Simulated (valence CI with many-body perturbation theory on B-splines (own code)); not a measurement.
**Energy levels of Lr LXXXIX**

Method: relativistic CI+MBPT: five valence electrons over a frozen Dirac-Fock core [Ne], a basis of 11 s, 11 p, 10 d, 8 f, 5 g, 2 h functions for each j, with the one-electron correlation potential Σ1 (screened to all orders), the two-electron term Σ2, the three-electron term Σ3, Breit, model QED; selected single and double excitations, second order for the rest, scaled by the run's own slope (own B-spline code, finite nucleus).

No measured spectrum was set against this ion. As an estimate, large intervals hold to a few tenths of a per cent, small ones and those within an open d or f shell to about a per cent. Among the levels kept, up to 3600 cm⁻¹ of a level comes from second order outside the variational space, and about a tenth of that is noise between levels of different J, which matters for small intervals.

Levels 46 to 90 of 175, with energies above the lowest level, (3s^2 3p1/2^2 3p3/2) J=3/2. "Leading %" is the weight of the configuration and term that name the level; weights of strongly mixed levels are sums over their largest components and can fall short. In the jj column 3d3/2^4 stands for four electrons in 3d with j = 3/2. Lifetimes count E1, E2, E3, M1 and M2 decay at the calculated energies, and are blank where another channel may lead or the interval is too uncertain; long ones can be off by a factor of two.

| No. | Configuration | Term | J | E (Ry) | Leading % | Lifetime | Second component | Leading jj |
| --- | --- | --- | --- | --- | --- | --- | --- | --- |
| 46 | 3s3p³3d | ²P° | 3/2 | 217.12 | 25 | 86.6 fs | 10 % 3s3p³3d ⁴P° | 3s 3p1/2^2 3p3/2 3d5/2 (76 %) |
| 47 | 3s²3p3d² | ⁴G° | 5/2 | 217.32 | 12 | 141 fs | 12 % 3s²3p3d² ²F° | 3s^2 3p1/2 3d3/2 3d5/2 (57 %) |
| 48 | 3s²3p3d² | ⁴D° | 3/2 | 217.55 | 43 | 286 fs | 18 % 3s²3p3d² ²D° | 3s^2 3p1/2 3d3/2 3d5/2 (96 %) |
| 49 | 3s²3p3d² | ²H° | 9/2 | 217.84 | 56 | 531 fs | 31 % 3s²3p3d² ²G° | 3s^2 3p1/2 3d3/2 3d5/2 (99 %) |
| 50 | 3s²3p3d² | ⁴P° | 1/2 | 218.01 | 41 | 432 fs | 25 % 3s²3p3d² ⁴D° | 3s^2 3p1/2 3d3/2 3d5/2 (85 %) |
| 51 | 3s²3p3d² | ⁴D° | 5/2 | 222.75 | 13 | 8.01 fs | 13 % 3s²3p3d² ⁴F° | 3s^2 3p1/2 3d3/2 3d5/2 (68 %) |
| 52 | 3s²3p3d² | ²F° | 7/2 | 222.86 | 40 | 9.30 fs | 23 % 3s²3p3d² ²G° | 3s^2 3p1/2 3d3/2 3d5/2 (80 %) |
| 53 | 3s²3p3d² | ²P° | 3/2 | 223.73 | 22 | 8.04 fs | 16 % 3s²3p3d² ⁴D° | 3s^2 3p1/2 3d3/2 3d5/2 (74 %) |
| 54 | 3s3p²3d² | ⁴F | 7/2 | 239.29 | 30 | 556 fs | 13 % 3s3p²3d² ⁶F | 3s 3p1/2^2 3d3/2 3d5/2 (100 %) |
| 55 | 3s3p²3d² | ⁴F | 5/2 | 239.65 | 24 | 533 fs | 14 % 3s3p²3d² ⁶G | 3s 3p1/2^2 3d3/2 3d5/2 (100 %) |
| 56 | 3s3p²3d² | ⁴P | 3/2 | 240.51 | 30 | 506 fs | 21 % 3s3p²3d² ⁶D | 3s 3p1/2^2 3d3/2 3d5/2 (100 %) |
| 57 | 3s3p²3d² | ²G | 9/2 | 241.18 | 31 | 507 fs | 14 % 3s3p²3d² ⁴F | 3s 3p1/2^2 3d3/2 3d5/2 (100 %) |
| 58 | 3s3p²3d² | ²F | 5/2 | 241.57 | 25 | 505 fs | 12 % 3s3p²3d² ⁴G | 3s 3p1/2^2 3d3/2 3d5/2 (100 %) |
| 59 | 3s3p²3d² | ²G | 7/2 | 242.19 | 35 | 501 fs | 22 % 3s3p²3d² ⁴H | 3s 3p1/2^2 3d3/2 3d5/2 (100 %) |
| 60 | 3s3p²3d² | ²P | 3/2 | 242.55 | 23 | 491 fs | 8 % 3s3p²3d² ⁴D | 3s 3p1/2^2 3d3/2 3d5/2 (99 %) |
| 61 | 3s3p²3d² | ²P | 1/2 | 243.23 | 34 | 468 fs | 21 % 3s3p²3d² ⁴D | 3s 3p1/2^2 3d3/2 3d5/2 (99 %) |
| 62 | 3s²3p3d² | ⁴D° | 7/2 | 245.79 | 41 | 246 fs | 28 % 3s²3p3d² ²F° | 3s^2 3p1/2 3d5/2^2 (99 %) |
| 63 | 3s²3p3d² | ²G° | 9/2 | 246.24 | 37 | 289 fs | 26 % 3s²3p3d² ⁴G° | 3s^2 3p1/2 3d5/2^2 (100 %) |
| 64 | 3s²3p3d² | ²P° | 3/2 | 247.06 | 30 | 231 fs | 24 % 3s²3p3d² ²D° | 3s^2 3p1/2 3d5/2^2 (99 %) |
| 65 | 3s²3p3d² | ²F° | 5/2 | 247.31 | 39 | 252 fs | 29 % 3s²3p3d² ²D° | 3s^2 3p1/2 3d5/2^2 (99 %) |
| 66 | 3s²3p3d² | ²P° | 1/2 | 250.14 | 70 | 219 fs | 21 % 3s²3p3d² ⁴D° | 3s^2 3p1/2 3d5/2^2 (99 %) |
| 67 | 3s3p²3d² | ⁴F | 9/2 | 268.19 | 35 | 292 fs | 13 % 3s3p²3d² ⁶D | 3s 3p1/2^2 3d5/2^2 (99 %) |
| 68 | 3s3p²3d² | ⁴P | 5/2 | 269.89 | 23 | 261 fs | 16 % 3s3p²3d² ²D | 3s 3p1/2^2 3d5/2^2 (100 %) |
| 69 | 3s3p²3d² | ²F | 7/2 | 270.64 | 27 | 281 fs | 10 % 3s3p²3d² ²G | 3s 3p1/2^2 3d5/2^2 (99 %) |
| 70 | 3s3p²3d² | ²D | 3/2 | 271.31 | 27 | 253 fs | 15 % 3s3p²3d² ⁴F | 3s 3p1/2^2 3d5/2^2 (99 %) |
| 71 | 3s3p²3d² | ⁴P | 1/2 | 273.37 | 42 | 228 fs | 20 % 3s3p²3d² ²S | 3s 3p1/2^2 3d5/2^2 (99 %) |
| 72 | 3s²3p³ | ²P° | 3/2 | 275.04 | 50 | 4.05 ps | 28 % 3s²3p³ ²D° | 3s^2 3p3/2^3 (99 %) |
| 73 | 3s3p⁴ | ⁴P | 3/2 | 294.69 | 64 | 49.1 fs | 16 % 3s3p⁴ ²D | 3s 3p1/2 3p3/2^3 (80 %) |
| 74 | 3s3p⁴ | ²D | 5/2 | 297.06 | 57 | 44.7 fs | 27 % 3s3p⁴ ⁴P | 3s 3p1/2 3p3/2^3 (84 %) |
| 75 | 3s3p⁴ | ²P | 1/2 | 298.79 | 36 | 34.2 fs | 21 % 3s²3p²3d ⁴P | 3s 3p1/2 3p3/2^3 (56 %) |
| 76 | 3s3p⁴ | ²P | 3/2 | 299.20 | 30 | 18.2 fs | 20 % 3s3p⁴ ⁴P | 3s 3p1/2 3p3/2^3 (68 %) |
| 77 | 3s²3p²3d | ²F | 7/2 | 301.97 | 40 | 23.6 fs | 29 % 3s²3p²3d ²G | 3s^2 3p3/2^2 3d3/2 (99 %) |
| 78 | 3s²3p²3d | ⁴D | 5/2 | 302.64 | 23 | 13.4 fs | 22 % 3s²3p²3d ²F | 3s^2 3p3/2^2 3d3/2 (84 %) |
| 79 | 3s²3p²3d | ⁴D | 3/2 | 303.62 | 24 | 11.7 fs | 14 % 3s²3p²3d ⁴P | 3s^2 3p3/2^2 3d3/2 (77 %) |
| 80 | 3s²3p²3d | ⁴P | 1/2 | 304.14 | 31 | 6.96 fs | 29 % 3s3p⁴ ²P | 3s^2 3p3/2^2 3d3/2 (56 %) |
| 81 | 3s²3p²3d | ²D | 3/2 | 305.13 | 47 | 9.25 fs | 17 % 3s3p⁴ ²D | 3s^2 3p3/2^2 3d3/2 (72 %) |
| 82 | 3s3p³3d | ⁶D° | 3/2 | 317.48 | 30 | 96.8 fs | 21 % 3s3p³3d ⁴D° | 3s 3p1/2 3p3/2^2 3d3/2 (88 %) |
| 83 | 3s3p³3d | ⁶D° | 1/2 | 318.37 | 47 | 62.6 fs | 20 % 3s3p³3d ⁴D° | 3s 3p1/2 3p3/2^2 3d3/2 (98 %) |
| 84 | 3s3p³3d | ⁴F° | 5/2 | 318.72 | 36 | 75.1 fs | 25 % 3s3p³3d ⁶D° | 3s 3p1/2 3p3/2^2 3d3/2 (97 %) |
| 85 | 3s3p³3d | ⁴G° | 7/2 | 320.02 | 38 | 47.5 fs | 18 % 3s3p³3d ⁴F° | 3s 3p1/2 3p3/2^2 3d3/2 (99 %) |
| 86 | 3s3p³3d | ²G° | 9/2 | 321.51 | 49 | 57.8 fs | 39 % 3s3p³3d ⁴G° | 3s 3p1/2 3p3/2^2 3d3/2 (99 %) |
| 87 | 3p⁵ | ²P° | 3/2 | 321.82 | 26 | 31.3 fs | 16 % 3s3p³3d ⁴F° | 3s 3p1/2 3p3/2^2 3d3/2 (65 %) |
| 88 | 3s3p³3d | ⁴F° | 3/2 | 322.63 | 27 | 21.5 fs | 17 % 3p⁵ ²P° | 3s 3p1/2 3p3/2^2 3d3/2 (76 %) |
| 89 | 3s3p³3d | ²F° | 7/2 | 323.37 | 29 | 22.9 fs | 16 % 3s3p³3d ⁴F° | 3s 3p1/2 3p3/2^2 3d3/2 (82 %) |
| 90 | 3s3p³3d | ⁴D° | 1/2 | 323.66 | 44 | 24.5 fs | 15 % 3s²3p3d² ⁴D° | 3s 3p1/2 3p3/2^2 3d3/2 (77 %) |

The calculation behind this took 2.5 min (wall time) on one thread of Arm Neoverse V1. The host was shared with other jobs, which can slow a run.
